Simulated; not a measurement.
Species: S+. Configuration: [Ne] 3s2 3p2 4s1 (not the ground configuration). Method: scalar-relativistic Kohn-Sham, exchange-only B88, spin-polarised, spherical densities, finite nucleus; open shells are filled with parallel spins first; Fermi nuclear charge, rms radius 3.2611 fm; computed with a radial shooting solver on a logarithmic mesh with Libxc functionals.

Normalised radial functions P(r) = r R(r), r in bohr:

```
   r/bohr * 2p up, o 2p down, + 3d up (the largest magnitude, 1.42, reaches the edge; | marks zero, & curves that meet)
 0.003147 &
 0.004695 &
 0.007004 &
  0.01045 +&
  0.01559 +&
  0.02326 + &
  0.03469 +    &
  0.05176 +        &
  0.07721 +                &
   0.1152 +                           &
   0.1718 |+                                        &
   0.2563 | +                                                   &
   0.3824 |   +                                                  &
   0.5705 |       +                                 &
   0.8511 |            +       &
     1.27 |     &            +
    1.894 |&                     +
    2.826 &                   +
    4.216 &            +
    6.289 &    +
    9.382 &+
       14 &
```

2p up: eigenvalue -174.17 eV, 0 radial nodes, <r> = 0.442 bohr, 90 % of the charge inside 0.737 bohr. 2p down: eigenvalue -173.62 eV, 0 radial nodes, <r> = 0.442 bohr, 90 % of the charge inside 0.736 bohr. 3d up (empty): eigenvalue -7.316 eV, 0 radial nodes, <r> = 2.72 bohr, 90 % of the charge inside 4.51 bohr.

Cost: the calculation behind this took 0.14 s (wall time) on one thread (processor not recorded).
